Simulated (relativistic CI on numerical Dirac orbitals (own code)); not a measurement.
# Level scheme of Rn76+

Calculated at this level of theory: Dirac-Coulomb-Breit CI, separate exchange-only KLI orbitals for each configuration, model QED (radiative potential, 1s self-energy scaled to tabulated hydrogen-like ionisation energies), unscaled Slater integrals (own radial code, finite nucleus).

CI space (outside the closed core 1s2): 2s²2p⁶, 2s²2p⁵3s, 2s²2p⁵3p, 2s²2p⁵3d, 2s2p⁶3s, 2s2p⁶3p, 2s2p⁶3d, 2s²2p⁵4s, 2s²2p⁵4p, 2s²2p⁵4d, 2s²2p⁵4f, 2s²2p⁴3s², 2s²2p⁴3s3p, 2s²2p⁵5s, 2s²2p⁴3s3d, 2s²2p⁵5p, 2s²2p⁴3p², 2s²2p⁵5d, 2s²2p⁵5f, 2s2p⁶4s, 2s²2p⁵5g, 2s2p⁶4p, 2s²2p⁴3p3d, 2s2p⁶4d, 2s2p⁶4f, 2s2p⁵3s², 2s²2p⁴3d², 2s2p⁵3s3p, 2s2p⁵3s3d, 2s2p⁵3p², 2s2p⁶5s, 2s2p⁵3p3d, 2s2p⁶5p, 2s2p⁶5d, 2s2p⁶5f, 2s2p⁶5g. Levels of other configurations are missing.

| No. | Configuration | Term | J | E (eV) | % | Lifetime (s) |
| --- | --- | --- | --- | --- | --- | --- |
| 1 | 2s²2p⁶ | ¹S | 0 | 0.0 | 100 |  |
| 2 | 2s²2p⁵3s | ³P° | 2 | 11265.7 | 100 | 5.68e-11 |
| 3 | 2s²2p⁵3s | ¹P° | 1 | 11276.4 | 66 | 3.01e-15 |
| 4 | 2s²2p⁵3p | ³P | 1 | 11456.7 | 50 | 4.80e-12 |
| 5 | 2s²2p⁵3p | ³D | 2 | 11457.7 | 50 | 4.16e-13 |
| 6 | 2s²2p⁵3p | ³D | 3 | 12237.7 | 100 | 1.40e-13 |
| 7 | 2s²2p⁵3p | ¹P | 1 | 12238.6 | 56 | 1.44e-13 |
| 8 | 2s²2p⁵3p | ³P | 2 | 12254.2 | 67 | 1.02e-13 |
| 9 | 2s²2p⁵3p | ¹S | 0 | 12325.4 | 64 | 1.07e-13 |
| 10 | 2s²2p⁵3d | ³P° | 0 | 12430.9 | 100 | 1.98e-13 |
| 11 | 2s²2p⁵3d | ³F° | 3 | 12441.2 | 54 | 1.92e-13 |
| 12 | 2s²2p⁵3d | ³P° | 1 | 12442.8 | 62 | 3.75e-15 |
| 13 | 2s²2p⁵3d | ³D° | 2 | 12452.5 | 54 | 1.85e-13 |
| 14 | 2s²2p⁵3d | ³F° | 4 | 12610.9 | 100 | 2.80e-12 |
| 15 | 2s²2p⁵3d | ¹D° | 2 | 12620.4 | 48 | 1.24e-12 |
| 16 | 2s²2p⁵3d | ³D° | 3 | 12632.3 | 71 | 2.61e-12 |
| 17 | 2s²2p⁵3d | ¹P° | 1 | 12666.0 | 63 | 1.90e-16 |
| 18 | 2s²2p⁵3s | ³P° | 0 | 14079.0 | 100 | 4.06e-12 |
| 19 | 2s²2p⁵3s | ³P° | 1 | 14082.3 | 66 | 1.16e-14 |
| 20 | 2s²2p⁵3p | ³D | 1 | 14262.3 | 74 | 3.58e-12 |
| 21 | 2s²2p⁵3p | ³P | 0 | 14325.8 | 64 | 9.78e-13 |
| 22 | 2s2p⁶3s | ³S | 1 | 14695.4 | 99 | 1.02e-14 |
| 23 | 2s2p⁶3s | ¹S | 0 | 14742.0 | 100 | 1.09e-14 |
| 24 | 2s2p⁶3p | ³P° | 1 | 14890.1 | 67 | 9.49e-16 |
| 25 | 2s2p⁶3p | ³P° | 0 | 14891.4 | 100 | 1.03e-14 |
| 26 | 2s²2p⁵3p | ³D | 2 | 15056.1 | 50 | 9.64e-14 |
| 27 | 2s²2p⁵3p | ³P | 1 | 15057.6 | 50 | 1.19e-13 |
| 28 | 2s²2p⁵3d | ³F° | 2 | 15255.3 | 74 | 1.80e-13 |
| 29 | 2s²2p⁵3d | ³D° | 1 | 15282.2 | 49 | 3.06e-16 |
| 30 | 2s²2p⁵3d | ³P° | 2 | 15433.6 | 47 | 8.73e-13 |
| 31 | 2s²2p⁵3d | ³F° | 3 | 15437.1 | 44 | 1.73e-12 |
| 32 | 2s2p⁶3p | ³P° | 2 | 15675.5 | 100 | 9.49e-15 |
| 33 | 2s2p⁶3p | ¹P° | 1 | 15683.2 | 67 | 1.13e-15 |
| 34 | 2s2p⁶3d | ³D | 1 | 15873.9 | 100 | 1.09e-14 |
| 35 | 2s2p⁶3d | ³D | 2 | 15879.3 | 66 | 8.53e-15 |
| 36 | 2s2p⁶3d | ³D | 3 | 16047.2 | 100 | 1.07e-14 |
| 37 | 2s2p⁶3d | ¹D | 2 | 16064.9 | 66 | 8.21e-15 |
| 38 | 2s²2p⁵4s | ³P° | 2 | 16067.8 | 100 | 6.84e-15 |
| 39 | 2s²2p⁵4s | ¹P° | 1 | 16071.2 | 67 | 3.81e-15 |
| 40 | 2s²2p⁵4p | ³P | 1 | 16146.0 | 50 | 5.57e-15 |
| 41 | 2s²2p⁵4p | ³D | 2 | 16146.4 | 50 | 5.56e-15 |
| 42 | 2s²2p⁵4p | ³D | 3 | 16466.9 | 100 | 1.11e-14 |
| 43 | 2s²2p⁵4p | ¹P | 1 | 16467.3 | 56 | 1.10e-14 |
| 44 | 2s²2p⁵4p | ³P | 2 | 16473.0 | 67 | 1.10e-14 |
| 45 | 2s²2p⁵4p | ¹S | 0 | 16496.8 | 66 | 1.13e-14 |

Energies count from the lowest computed level; ° marks odd parity; lifetimes are radiative, by E1, M1, E2, M2 decay to levels of this space only.

The mean weight of the leading LS term, summed over parents, in these 45 levels is 72 %, and that of the leading jj configuration (from the same eigenvectors) 100 %, so jj coupling describes them better and the LS labels are nominal.

At this charge energies of transitions that change n are usually good to better than 1 %, and those within a shell (Δn = 0) to a few per cent.

LS names give the leading component of a level, which can be under half, so a name can repeat, a term be missing and a line seem to break the LS rules.

Time and hardware: the calculation behind this took 1.7 s of wall time on one thread (processor not recorded).
